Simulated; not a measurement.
Reactions of CH$_{5}$ClFNOSi, SMILES `CN[Si](O)(F)Cl`.

Isolated molecules relaxed with PBE0-D4/def2-TZVP; ΔE leaves out vibrations. CCSD(T)/CBS is the MP2 limit (def2-TZVPP, def2-QZVPP) plus CCSD(T) − MP2 in def2-TZVPP, frozen cores. This one scheme is used for every species. Functionals use def2-TZVPP. B3LYP here is the variant with VWN-RPA as its local correlation; programs differ in this. For Ga outer-core shells are correlated without core-valence functions, which leaves a few kJ/mol of doubt a bond. Scalar relativity is left out up to krypton. Each species was taken in one conformer, which may not be the lowest.

```csv
reaction,B3LYP-D4 (kcal/mol),CCSD(T)/CBS(def2) (kcal/mol)
`CN[Si](O)(F)Cl` + CH₄ → `C[Si](O)(F)Cl` + CH₃NH₂,15.8,15.3
`CN[Si](O)(F)Cl` + `COCF` → `COC(C)F` + `N[Si](O)(F)Cl`,-14.4,-16.1
`CN[Si](O)(F)Cl` + H₂O → `O[Si](O)(F)Cl` + CH₃NH₂,-8.7,-8.4
`CN[Si](O)(F)Cl` + `C[O][GaH][OH]` → `C[O][GaH][O]C` + `N[Si](O)(F)Cl`,4.4,5.2
```

Largest T1 diagnostic: 0.015, for `C[O][GaH][OH]`.

Wall-clock times of runs on species here: PBE0-D4/def2-TZVP vibrational analysis (9 runs), 0.8 s to 3.3 min each. They ran on 2 to 4 threads of various AMD EPYC and Arm Neoverse processors (where recorded), plus one NVIDIA H100 GPU for one of the runs. Some shared hosts and GPUs; development build.
